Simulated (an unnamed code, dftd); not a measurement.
System: C₂H₂F, charge 0, doublet. C2H2F (SMILES [H]/[C]=C/F, doublet).
B3LYP-D3(BJ)/def2-TZVP minimum from the unnamed code:
```
C
C 1 1.3001
F 1 1.3501 2 123.21
H 2 1.0733 1 139.33 3 -180.00
H 1 1.0876 2 125.08 4 0.00
```
Charge 0, spin multiplicity 2.

Property: enthalpy of formation at 298 K (by atomisation, with harmonic B3LYP-D3(BJ) thermal terms and the atoms' measured values of the G2/97 table; no spin-orbit terms), in kcal/mol. Radicals and triplets start from unrestricted determinants; spin-orbit coupling is neglected. Correlated methods leave the cores frozen. Rows without X2C or -DK are non-relativistic. CBS(X,Y): correlation extrapolated as X^-3, Hartree-Fock from the larger set. A bracket is a step between two methods taken in the basis named. The functionals are non-relativistic, so their misses hold any scalar relativity. 'core' is core correlation in cc-pwCVTZ, 'X2C' scalar relativity in cc-pVTZ-DK, both at CCSD(T). Where a partner has so few electrons that a lower coupled-cluster level is exact, that level stands in. The UHF reference of C2H2F ([H]/[C]=C/F, doublet) is spin-contaminated (<S^2> up to 0.18 over the pure value in the sets run).

```json
[
 {"level": "r2SCAN-D4/def2-TZVPD", "program": "unnamed code + dftd4", "enthalpy of formation at 298 K (kcal/mol)": "22.0", "difference against the last row": "-5.8"},
 {"level": "CAM-B3LYP/def2-TZVPD", "program": "unnamed code", "enthalpy of formation at 298 K (kcal/mol)": "25.4", "difference against the last row": "-2.4"},
 {"level": "wB97M-V/def2-TZVPD", "program": "unnamed code", "enthalpy of formation at 298 K (kcal/mol)": "27.9", "difference against the last row": "0.1"},
 {"level": "CCSD/cc-pVTZ", "program": "unnamed code", "enthalpy of formation at 298 K (kcal/mol)": "51.3", "difference against the last row": "23.5"},
 {"level": "CCSDT(Q)/cc-pVDZ", "program": "unnamed code", "enthalpy of formation at 298 K (kcal/mol)": "68.4", "difference against the last row": "40.6"},
 {"level": "CCSD(T)/CBS(cc-pVTZ,cc-pVQZ) + [CCSDT(Q) - CCSD(T)]/cc-pVDZ + core + X2C", "program": "unnamed code", "enthalpy of formation at 298 K (kcal/mol)": "27.8", "difference against the last row": "0.0"}
]
```
